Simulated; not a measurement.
Born–Oppenheimer molecular dynamics of F₄HSi (6 atoms, charge 0, multiplicity 2). It starts at the highest image of a converged band. Of that band: A vibrational analysis at the climbing image gives one clearly imaginary mode, 41i cm⁻¹: a first-order saddle point.

The calculation used an electronic-structure code, UKS PBE0-D4/6-31G*.

* ensemble: NVE (velocity Verlet)
* time step: 0.5 fs
* steps asked: 200
* starting velocities drawn for: 100 K
* seed: 5750

Frames 2.5 fs apart, positions in Å, forces in eV/Å.

Velocities at 40 fs (Å/ps):

```
Si 0.15 0.43 0.92
F -0.47 0.53 1.06
F -0.59 -0.39 -1.68
F 0.53 0.03 0.98
F 0.18 -0.44 -1.42
H 2.44 -6.85 -5.87
```

```xyz
6
Properties=species:S:1:pos:R:3:forces:R:3 time_fs=40 energy_less_start_eV=0.038 T=28
Si 0.100 -0.421 -0.151 -0.04 -0.21 -0.09
F 0.376 -0.156 2.687 -0.57 1.02 -0.65
F 1.182 0.066 -1.222 -0.17 -0.15 -0.04
F -0.437 0.942 0.515 -0.08 0.32 0.24
F -1.205 -1.040 -0.842 0.30 0.03 -0.07
H -0.041 0.605 2.270 0.56 -1.01 0.62
6
Properties=species:S:1:pos:R:3:forces:R:3 time_fs=42.5 energy_less_start_eV=0.025 T=53
Si 0.101 -0.420 -0.149 -0.08 -0.20 -0.25
F 0.374 -0.153 2.689 0.27 -0.53 0.20
F 1.180 0.065 -1.227 -0.21 -0.18 0.03
F -0.436 0.943 0.518 -0.07 0.28 0.22
F -1.204 -1.042 -0.845 0.38 0.07 -0.01
H -0.023 0.569 2.268 -0.29 0.56 -0.19
6
Properties=species:S:1:pos:R:3:forces:R:3 time_fs=45 energy_less_start_eV=0.029 T=45
Si 0.101 -0.420 -0.147 -0.09 -0.17 -0.33
F 0.373 -0.152 2.691 0.41 -0.77 0.35
F 1.178 0.063 -1.231 -0.24 -0.18 0.08
F -0.435 0.944 0.522 -0.05 0.23 0.20
F -1.202 -1.042 -0.849 0.40 0.09 0.03
H -0.020 0.559 2.259 -0.42 0.81 -0.33
6
Properties=species:S:1:pos:R:3:forces:R:3 time_fs=47.5 energy_less_start_eV=0.034 T=35
Si 0.101 -0.420 -0.146 -0.06 -0.17 -0.32
F 0.373 -0.153 2.694 -0.51 0.90 -0.68
F 1.175 0.061 -1.235 -0.25 -0.17 0.11
F -0.434 0.946 0.526 -0.05 0.21 0.16
F -1.199 -1.043 -0.853 0.37 0.10 0.05
H -0.035 0.587 2.236 0.50 -0.86 0.68
6
Properties=species:S:1:pos:R:3:forces:R:3 time_fs=50 energy_less_start_eV=0.017 T=68
Si 0.101 -0.420 -0.146 -0.07 -0.02 -0.24
F 0.372 -0.152 2.696 -0.15 0.23 -0.26
F 1.171 0.058 -1.238 -0.22 -0.15 0.11
F -0.434 0.949 0.530 0.00 0.07 0.08
F -1.194 -1.043 -0.856 0.30 0.07 0.04
H -0.028 0.576 2.247 0.13 -0.20 0.28
6
Properties=species:S:1:pos:R:3:forces:R:3 time_fs=52.5 energy_less_start_eV=0.030 T=43
Si 0.100 -0.420 -0.146 -0.08 0.17 -0.10
F 0.370 -0.150 2.696 0.63 -1.19 0.61
F 1.166 0.054 -1.241 -0.16 -0.13 0.08
F -0.433 0.952 0.535 0.06 -0.10 0.00
F -1.189 -1.043 -0.859 0.19 0.02 0.00
H -0.016 0.558 2.270 -0.64 1.22 -0.59
6
Properties=species:S:1:pos:R:3:forces:R:3 time_fs=55 energy_less_start_eV=0.012 T=77
Si 0.100 -0.420 -0.147 -0.03 0.25 0.09
F 0.370 -0.151 2.698 -0.25 0.44 -0.34
F 1.161 0.050 -1.244 -0.09 -0.08 0.03
F -0.432 0.955 0.540 0.07 -0.16 -0.07
F -1.183 -1.043 -0.863 0.06 -0.02 -0.04
H -0.031 0.594 2.270 0.25 -0.43 0.34
6
Properties=species:S:1:pos:R:3:forces:R:3 time_fs=57.5 energy_less_start_eV=0.020 T=63
Si 0.099 -0.420 -0.147 0.00 0.33 0.27
F 0.369 -0.151 2.700 -0.46 0.84 -0.53
F 1.155 0.046 -1.247 -0.01 -0.03 -0.03
F -0.431 0.957 0.545 0.09 -0.23 -0.13
F -1.176 -1.043 -0.866 -0.08 -0.06 -0.09
H -0.036 0.612 2.284 0.46 -0.85 0.51
6
Properties=species:S:1:pos:R:3:forces:R:3 time_fs=60 energy_less_start_eV=0.019 T=64
Si 0.099 -0.419 -0.147 -0.01 0.43 0.40
F 0.367 -0.149 2.700 0.50 -0.98 0.45
F 1.150 0.042 -1.250 0.08 0.01 -0.09
F -0.430 0.959 0.549 0.12 -0.32 -0.19
F -1.170 -1.043 -0.870 -0.19 -0.11 -0.12
H -0.021 0.592 2.324 -0.50 0.97 -0.45
6
Properties=species:S:1:pos:R:3:forces:R:3 time_fs=62.5 energy_less_start_eV=0.009 T=83
Si 0.098 -0.416 -0.146 0.00 0.39 0.47
F 0.366 -0.149 2.700 0.16 -0.32 0.13
F 1.145 0.038 -1.253 0.14 0.06 -0.13
F -0.428 0.959 0.553 0.10 -0.29 -0.21
F -1.165 -1.044 -0.874 -0.25 -0.12 -0.12
H -0.027 0.614 2.343 -0.15 0.29 -0.14
6
Properties=species:S:1:pos:R:3:forces:R:3 time_fs=65 energy_less_start_eV=0.027 T=50
Si 0.098 -0.413 -0.144 0.03 0.25 0.45
F 0.366 -0.150 2.702 -0.55 1.09 -0.47
F 1.140 0.034 -1.257 0.18 0.09 -0.14
F -0.426 0.959 0.556 0.05 -0.18 -0.20
F -1.160 -1.045 -0.878 -0.27 -0.11 -0.10
H -0.041 0.651 2.356 0.57 -1.14 0.45
6
Properties=species:S:1:pos:R:3:forces:R:3 time_fs=67.5 energy_less_start_eV=0.009 T=83
Si 0.097 -0.410 -0.141 0.01 0.14 0.32
F 0.364 -0.149 2.702 0.15 -0.31 0.14
F 1.136 0.031 -1.261 0.19 0.11 -0.11
F -0.424 0.958 0.558 0.01 -0.11 -0.17
F -1.156 -1.046 -0.883 -0.24 -0.08 -0.04
H -0.028 0.634 2.388 -0.13 0.25 -0.14
```

Of the whole run (100 fs, mean temperature of the second half 49 K): The conserved energy stayed within 0.12 meV per atom of its start (net change 0.023 meV per atom), so the integration is sound. A run of 0.1 ps of so small a system gives no equilibrium averages.

Run time: 6.4 min on 2 threads of Arm Neoverse V2, on a shared host, peak memory 0.2 GiB.
